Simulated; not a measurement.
Fm LI, 50 electrons, occupied as [Kr] 4d10 4f4. All-electron calculation, Dirac Kohn-Sham, relativistic LDA (MacDonald-Vosko exchange, VWN5 correlation), spin-unpolarised, spherical densities, finite nucleus; open shells fill j = l - 1/2 first; Fermi nuclear charge, rms radius 5.89 fm (estimated from 0.836 A^(1/3) + 0.57 fm). Program: a radial shooting solver on a logarithmic mesh with Libxc functionals. Some entries of the table are withheld. Estimate them.

| orbital | occ. | eigenvalue (hartree) | <r^2> (bohr^2) |
|---|---|---|---|
| 1s1/2 | 2 | -5266.852 | 0.0002074 |
| 2s1/2 | 2 | -1086.588 | 0.003007 |
| 2p1/2 | 2 | -1055.378 | 0.002027 |
| 2p3/2 | 4 | -844.1564 | 0.003178 |
| 3s1/2 | 2 | -344.1831 | 0.01931 |
| 3p1/2 | 2 | -329.7711 | (1) |
| 3p3/2 | 4 | -279.3544 | (2) |
| 3d3/2 | 4 | -256.9569 | 0.01697 |
| 3d5/2 | 6 | -247.1681 | 0.01847 |
| 4s1/2 | 2 | -146.9057 | 0.08121 |
| 4p1/2 | 2 | -140.2688 | 0.07906 |
| 4p3/2 | 4 | -124.7097 | 0.09894 |
| 4d3/2 | 4 | -114.4335 | 0.09240 |
| 4d5/2 | 6 | -111.4648 | 0.09782 |
| 4f5/2 | 4 | -98.77398 | (3) |
| 4f7/2 | 0 | -97.85591 | (4) |
| 5s1/2 | 0 | -80.19213 | 0.2532 |
| 5p1/2 | 0 | -77.03346 | 0.2557 |
| 5p3/2 | 0 | -70.76923 | 0.3027 |

Answer. 
(1) 3p1/2 <r^2> (bohr^2): 0.01715
(2) 3p3/2 <r^2> (bohr^2): 0.02293
(3) 4f5/2 <r^2> (bohr^2): 0.07988
(4) 4f7/2 <r^2> (bohr^2): 0.08203

Timing: the run behind this took 0.11 s (wall time) on one thread (processor not recorded).
